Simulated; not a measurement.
Hf(C5H4Me)Me3 (C9H16Hf). Total charge 0; triplet. Geometry r2SCAN-D4/def2-SVP, that of the neutral singlet; atoms count from 1.

```xyz
26

Hf    0.2198   -0.3959    0.5920
C    -0.4440    0.9250   -1.4906
C    -1.6951    1.7498   -1.4837
C     0.8590    1.3659   -1.1189
C     1.7655    0.2834   -1.2964
C     1.0302   -0.8320   -1.7698
C    -0.3335   -0.4378   -1.8858
H    -2.5922    1.1210   -1.3825
H    -1.7906    2.3129   -2.4281
H    -1.6940    2.4852   -0.6642
H     1.1133    2.3649   -0.7625
H     2.8346    0.2996   -1.0787
H     1.4347   -1.8213   -1.9867
H    -1.1589   -1.0688   -2.2187
C     0.3779    1.2646    2.0728
H    -0.3163    2.1098    1.9109
H     1.3942    1.6936    2.1546
H     0.1311    0.8337    3.0655
C     1.6243   -1.9663    1.3200
H     1.4000   -2.1406    2.3928
H     2.6965   -1.7059    1.2538
H     1.4962   -2.9380    0.8064
C    -1.8128   -1.2528    0.9220
H    -2.0133   -2.1898    0.3700
H    -2.6483   -0.5622    0.7028
H    -1.8783   -1.4978    2.0029
```

In the def2 sets Hf takes a core potential; there is no spin–orbit coupling. Single mean-field runs in def2-TZVP are fitted with def2-universal-jkfit. At PBE0-D4/def2-TZVP a singlet of charge 0 lies 4.51 eV below the triplet at the same geometry.

Problem. Estimate the Mulliken populations from the PBE0/def2-TZVP orbitals of the program.

Solution. 
```csv
atom,charge (e),spin (α − β),d electrons
Hf1,0.84,0.88,2.22
C2,0.08,0.10,–
C3,-0.43,0.00,–
C4,-0.19,0.00,–
C5,-0.18,0.21,–
C6,-0.16,0.23,–
C7,-0.17,-0.05,–
H8,0.14,0.00,–
H9,0.15,0.01,–
H10,0.14,0.00,–
H11,0.14,0.00,–
H12,0.14,-0.02,–
H13,0.14,-0.02,–
H14,0.14,0.00,–
C15,-0.76,0.14,–
H16,0.14,0.01,–
H17,0.15,0.00,–
H18,0.14,0.00,–
C19,-0.60,0.38,–
H20,0.16,-0.01,–
H21,0.17,0.01,–
H22,0.16,0.02,–
C23,-0.78,0.08,–
H24,0.14,0.00,–
H25,0.14,0.00,–
H26,0.14,0.00,–
```
Mulliken values depend strongly on the basis.

Problem. Where does the spin sit?

Solution. Summed by element: Hf 0.88, C 1.09, H 0.02, of 2 unpaired in all. Largest on single atoms: Hf1 0.88, C19 0.38, C6 0.23.

Problem. And the Mayer bond orders between heavy atoms (over 0.3)?

Solution. Hf1–C4 0.32 (2.54 Å); Hf1–C5 0.37 (2.53 Å); Hf1–C6 0.38 (2.53 Å); Hf1–C15 0.79 (2.23 Å); Hf1–C19 0.66 (2.23 Å); Hf1–C23 0.84 (2.23 Å); C2–C3 0.94 (1.50 Å); C2–C4 1.21 (1.42 Å); C2–C7 1.23 (1.42 Å); C4–C5 1.30 (1.42 Å); C5–C6 1.09 (1.42 Å); C6–C7 1.30 (1.42 Å).
